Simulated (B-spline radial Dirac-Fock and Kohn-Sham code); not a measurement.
X-ray lines that fill the 2s vacancy in Sg⁴⁺

System: Sg⁴⁺ in the configuration [Rn] 5f14 6d2 (predicted ground configuration).

Input of the calculation (task.json; shells as n, l, electrons):

```json
{"items": [{
  "Z": 106,
  "q": 4,
  "cfg": [[1, 0, 2], [2, 0, 2], [2, 1, 6], [3, 0, 2], [3, 1, 6], [3, 2, 10], [4, 0, 2], [4, 1, 6], [4, 2, 10], [4, 3, 14], [5, 0, 2], [5, 1, 6], [5, 2, 10], [5, 3, 14], [6, 0, 2], [6, 1, 6], [6, 2, 2]],
  "A": 269,
  "rrms": 5.9666,
  "do": ["binding", "quiet", "decay"],
  "holes": ["K", "L1", "L2", "L3", "M1", "M2", "M3", "M4", "M5", "N1", "N2", "N3", "N4", "N5", "N6", "N7"]
}]}
```

Command: `python xray_run.py task.json out`

These are calculated numbers from a radial B-spline solver; the model is a relativistic independent-particle model: LDA orbitals of the hole state, radiative multipoles to third order, Auger rates from the Coulomb interaction with a continuum orbital, Dirac-Fock energies.

```tsv
line	multipole	energy (eV)	rate (s⁻¹)	share (%)
L1-L3	E1	8901.4	9.91e+14	12.5
Lβ4 (L1-M2)	E1	24567.0	2.96e+15	37.2
Lβ3 (L1-M3)	E1	26459.0	1.57e+15	19.8
L1-M4	E2	27183.1	1.84e+14	2.32
L1-M5	E2	27524.8	2.70e+14	3.40
Lγ2 (L1-N2)	E1	30599.2	8.28e+14	10.4
Lγ3 (L1-N3)	E1	31130.1	5.61e+14	7.05
L1-N4	E2	31479.6	3.53e+13	0.443
L1-N5	E2	31570.2	5.70e+13	0.717
L1-N6	E3	32031.2	9.76e+11	0.0123
L1-N7	E3	32056.5	1.16e+12	0.0146
L1-O2	E1	32314.9	2.31e+14	2.90
Lγ4 (L1-O3)	E1	32457.0	1.61e+14	2.03
L1-O4	E2	32601.0	7.72e+12	0.0971
L1-O5	E2	32622.0	1.26e+13	0.159
L1-P2	E1	32759.4	4.52e+13	0.568
L1-P3	E1	32786.6	2.89e+13	0.364
```

The listed lines hold 100.0 % of the radiative rate. The radiative width is 5.23 eV in the length form and 5.29 eV in the velocity form; the two differ because the transition energies are not eigenvalue differences of the potential that gave the orbitals.
